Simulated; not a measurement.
Reactions of `O[SiH2]S[SiH](Cl)Cl`.

Gas-phase electronic energies from the program, PBE0-D4/def2-TZVP geometries. CCSD(T)/CBS adds triple-zeta CCSD(T) − MP2 to the extrapolated MP2 energy (def2 sets, frozen cores). This one scheme is used for every species. DFT in def2-TZVPP. def2 core potentials past Kr. For Ge, In outer-core shells are correlated without core-valence functions, which leaves a few kJ/mol of doubt a bond. Scalar relativity is left out up to krypton. One conformer a species, not always the lowest.

```tsv
reaction	PBE0-D4 (eV)	ωB97X-V (eV)	ωB97M-V (eV)	CCSD/CBS(def2) (eV)
`O[SiH2]S[SiH](Cl)Cl` + `[NH2][GeH2][OH]` → `O[SiH2][NH][GeH2][OH]` + `S[SiH](Cl)Cl`	0.00	-0.09	-0.09	-0.10
`O[SiH2]S[SiH](Cl)Cl` + `COCO` → `OCO[SiH2]O` + `CS[SiH](Cl)Cl`	-0.60	-0.67	-0.69	-0.72
`O[SiH2]S[SiH](Cl)Cl` + `C=CC(C)=S` → `C=C[SiH2]S[SiH](Cl)Cl` + `CC(O)=S`	0.77	0.79	0.82	0.95
`O[SiH2]S[SiH](Cl)Cl` + `C[SiH2]N` → `C[SiH](N)[SiH2]O` + `S[SiH](Cl)Cl`	0.88	0.92	0.99	0.97
`O[SiH2]S[SiH](Cl)Cl` + `[SiH3][O][In]([SH])[Cl]` → `Cl[SiH2]S[SiH](Cl)Cl` + `[OH][In]([SH])[O][SiH3]`	0.97	0.98	1.00	0.99
`O[SiH2]S[SiH](Cl)Cl` + H₂O → `O[SiH](Cl)Cl` + `O[SiH2]S`	-0.32	-0.45	-0.43	-0.43
`O[SiH2]S[SiH](Cl)Cl` + `C[SiH2]O` → `O[SiH2]O` + `C[SiH2]S[SiH](Cl)Cl`	-0.14	-0.14	-0.14	-0.14
`O[SiH2]S[SiH](Cl)Cl` + `CO[SiH2]N` → `CO[SiH2]N[SiH2]O` + `S[SiH](Cl)Cl`	0.14	0.06	0.06	0.04
`O[SiH2]S[SiH](Cl)Cl` + `F[SiH3]` → `F[SiH2][SiH](Cl)Cl` + `O[SiH2]S`	0.79	0.81	0.89	0.84
`O[SiH2]S[SiH](Cl)Cl` + `C[NH][GeH2][Cl]` → `[Cl][GeH2][NH][SiH](Cl)Cl` + `CS[SiH2]O`	-0.22	-0.29	-0.29	-0.32
```

Task: Give the CCSD(T)/CBS values in the same order. (An estimate is asked.)

Result: the program gave: -0.08, -0.70, 0.94, 0.98, 0.95, -0.37, -0.15, 0.07, 0.87, -0.30 eV.

Largest T1 diagnostic: 0.017, for `C=CC(C)=S`.

Wall times of runs on species here (3 to 15 atoms): PBE0-D4/def2-TZVPP single point (28 runs), 0.2 to 9.5 s each on 2 to 4 threads, plus one NVIDIA H100 GPU for 7 of the runs; PBE0-D4/def2-TZVP vibrational analysis (15 runs), 0.8 s to 8.4 min each on 2 to 4 threads. They ran on various AMD EPYC, Arm Neoverse and Intel Xeon processors (where recorded). Some hosts and some GPUs were shared, so the times are rough. The program was a development build.
